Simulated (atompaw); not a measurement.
## Pseudopotential generation for Ac: PAW (atompaw), PBEsol, scalar-relativistic.

actinium (Ac), PAW, made with atompaw 4.2.0.5 (PBEsol, scalar-relativistic). Core [Xe] 4f14 5d10, reference 5f0 6s2 6p6 6d1 7s1 7p0 (charge +1). Waves: 6s (bound); 7s (bound); 6p (bound); 7p (bound, empty); 6d (bound); 6d channel at 1.95 Ry; 5f (bound, empty); 5f channel at 3.25 Ry. Local part: bessel scheme, radius 2.40 bohr. Core correction: smooth core density matched at 2.50 bohr. Augmentation charge: besselshape compensation charge, radius 2.75 bohr; PAW radius 3.00 bohr; waves and projectors: bloechl.

All-electron outer shells of the reference configuration (PBEsol, scalar-relativistic, ld1.x):

| shell | level (eV) | outermost node (bohr) | outermost maximum (bohr) |
| --- | --- | --- | --- |
| 5p | -180.90 | 0.43 | 0.75 |
| 5d | -85.93 | 0.45 | 0.86 |
| 6s | -46.45 | 0.83 | 1.45 |
| 6p | -25.91 | 0.95 | 1.75 |
| 7s | -8.71 | 1.89 | 3.57 |
| 6d | -7.48 | 1.17 | 2.58 |
| 5f | -5.64 | 0.47 | 1.25 |
| 7p | -5.11 | 2.36 | 4.65 |

Problem. Does the generator finish with these settings?

Solution. Yes, a potential is produced.

Problem. Estimate the cutoffs (Ry, on a coarse ladder) from which the occupation-weighted sum of valence levels, in a spherical-Bessel basis at the reference potential, stays within 10 and 1 mRy of its value at 400 Ry.

Solution. 12 Ry and 15 Ry. The cutoffs count occupied waves only; the empty 5f level needs 18 Ry at the loose tolerance.

Problem. What does a ghost test show?

Solution. No extra level below or beside the all-electron valence levels (s, p, d, f tested).

Problem. Is the overlap operator S = 1 + Σ q|β⟩⟨β| positive definite (Bessel basis up to 400 Ry)?

Solution. Yes: its lowest eigenvalue is 0.37 (s channel).

The atompaw run behind this needed 9.4 s (wall time) on one thread (processor not recorded).
